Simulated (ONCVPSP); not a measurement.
**gadolinium (Gd): excitation energies, all-electron against ONCV**

ONCVPSP 4.0.1 input, shortened (lines: element, Z, core and valence counts, functional; n l f; lmax; l rc ep ncon nbas qcut; lloc lpopt rc5 dvloc0; l nproj debl; icmod fcfact rcfact), PBEsol, scalar-relativistic:

```
  Gd 64.00    9    5  -116133      upf
    1    0    2.00
    2    0    2.00
    2    1    6.00
    3    0    2.00
    3    1    6.00
    3    2   10.00
    4    0    2.00
    4    1    6.00
    4    2   10.00
    4    3    7.00
    5    0    2.00
    5    1    6.00
    5    2    1.00
    6    0    1.00
    3
    0    2.15    0.00    3    7    6.30
    1    1.90    0.00    4    7    7.00
    2    2.65    0.00    4    9    7.20
    3    1.35    0.00    4    9   11.10
    4    4    0.90    0.00
    0    2    1.20
    1    2    0.50
    2    1    0.40
    3    1    1.50
    1    0.60    0.00
```

In the p channel the program set the typed energies aside and used -1.236, 0.250 Ha.

Energies are relative to the spin-unpolarised reference configuration 4f7 5s2 5p6 5d1 6s1; without spin polarisation the order of configurations can differ from experiment.

```json
{"valence configuration": "4f7 5s2 5p6 5d1 6s2", "charge": "0", "ΔE all-electron (eV)": "-6.674", "error AE − PS (meV)": "+1.4"}
{"valence configuration": "4f7 5s2 5p6 5d1 6s0", "charge": "+2", "ΔE all-electron (eV)": "12.046", "error AE − PS (meV)": "-3.5"}
{"valence configuration": "4f7 5s2 5p6 5d0 6s0", "charge": "+3", "ΔE all-electron (eV)": "31.839", "error AE − PS (meV)": "-8.7"}
{"valence configuration": "4f7 5s2 5p6 5d1 6s1.5", "charge": "+0.5", "ΔE all-electron (eV)": "-3.982", "error AE − PS (meV)": "+0.9"}
```

Levels in the configuration 4f7 5s2 5p6 5d0 6s0:

```json
{"level": "4f", "all-electron (eV)": "-33.745", "pseudo (eV)": "-33.753"}
{"level": "5s", "all-electron (eV)": "-74.735", "pseudo (eV)": "-74.720"}
{"level": "5p", "all-electron (eV)": "-51.881", "pseudo (eV)": "-51.886"}
```

Note: ghosts flagged at negative energy: s at -93.2 eV; GHOST(+) flagged for p at 115.0 eV. A true bound ghost makes a file unfit for plane-wave use.

The ONCVPSP run behind this took 8 s of wall time on one thread (processor not recorded).
